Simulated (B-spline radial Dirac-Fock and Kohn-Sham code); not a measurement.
**Pu³⁷⁺: eigenvalues, ΔSCF and the reference**

System: the Pu³⁷⁺ ion, configuration 1s2 2s2 2p6 3s2 3p6 3d10 4s2 4p6 4d10 4f11.

The density-functional columns are spherical, spin-unpolarised Dirac-Kohn-Sham results without Breit or QED terms: −ε is minus the orbital energy of the initial state and ΔSCF the difference of two total energies. The reference in the last column comes from multi-electron Dirac-Fock with separately optimised hole states, Breit and Lamb-shift corrections added in first order. All numbers are from an atomic code on a B-spline grid, in eV; a selection of levels is shown. The Kohn-Sham columns are given as differences from the reference. For the 1s level of heavy atoms much of the gap between ΔSCF and the reference is the Breit and QED part, -793.6 eV here; for other levels the error of the functional can be larger.

```
level  LDA −ε − DF  LDA ΔSCF − DF  Dirac-Fock
   1s        -26.5         +793.3    123128.6
   2s       -203.6          -28.7     24440.1
2p1/2       -126.3          +97.7     23597.3
2p3/2       -172.5           +3.4     19383.1
   3s       -132.8          -67.2      7234.6
3p1/2       -107.3          -37.2      6854.5
3p3/2       -109.0          -47.2      5863.6
3d3/2        -84.8          -13.1      5271.7
3d5/2        -88.1          -19.1      5075.2
   4s        -75.1          -39.7      2781.7
4p1/2        -64.0          -28.2      2608.2
4p3/2        -63.3          -30.4      2330.1
4d3/2        -47.4          -13.8      2054.4
4d5/2        -47.6          -14.8      2002.0
   4f        -33.8           +0.8      1643.2
```

Values without a named source are computed, but for edge energies of neutral atoms, which are taken from tables.
